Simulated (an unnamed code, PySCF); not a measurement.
Mean bond length (Å) of eight halogen compounds: PBE-D3(BJ) beside PBE0-D3(BJ), computed with the unnamed code and PySCF for isolated molecules in the bases named; differences from unrounded values. The eight are the first of their class met in an unordered collection, after screening for sound electronic states; none was chosen by its value. Each level has its own optimised geometry.

| molecule | basis | PBE0-D3(BJ) | PBE-D3(BJ) | difference |
|---|---|---|---|---|
| 2-chloroprop-1-ene (C₃H₅Cl), SMILES CC(Cl)=C | def2-SVP | 1.257 | 1.266 | 0.009 |
| 4-fluoro-2,3-dihydrofuran (C4H5FO), SMILES FC1=COCC1 | def2-SVP | 1.272 | 1.283 | 0.011 |
| (3E)-2-fluoropenta-1,3-diene (C₅H₇F), SMILES C=C(F)/C=C/C | def2-SVP | 1.220 | 1.229 | 0.009 |
| (3R,4R)-3,4-difluorocyclobutene (C4H4F2), SMILES F[C@@H]1C=C[C@H]1F | def2-SVP | 1.302 | 1.313 | 0.011 |
| C₅H₄F₂O, SMILES C1=C(F)[C@@H](F)C(=C)O1 | def2-SVP | 1.290 | 1.302 | 0.012 |
| C5H6F2, SMILES FC(F)[C@H]1C=CC1 | def2-SVP | 1.287 | 1.298 | 0.010 |
| 1,1-difluorobuta-1,2-diene (C4H4F2), SMILES CC=C=C(F)F | def2-SVP | 1.239 | 1.250 | 0.011 |
| C₆H₅F, SMILES C#CC(=C)/C=C\F | def2-SVP | 1.233 | 1.242 | 0.009 |

PBE-D3(BJ) lies below PBE0-D3(BJ) in 0 and above it in 8 of the eight; the mean signed difference is 0.010 and the largest 0.012 Å.
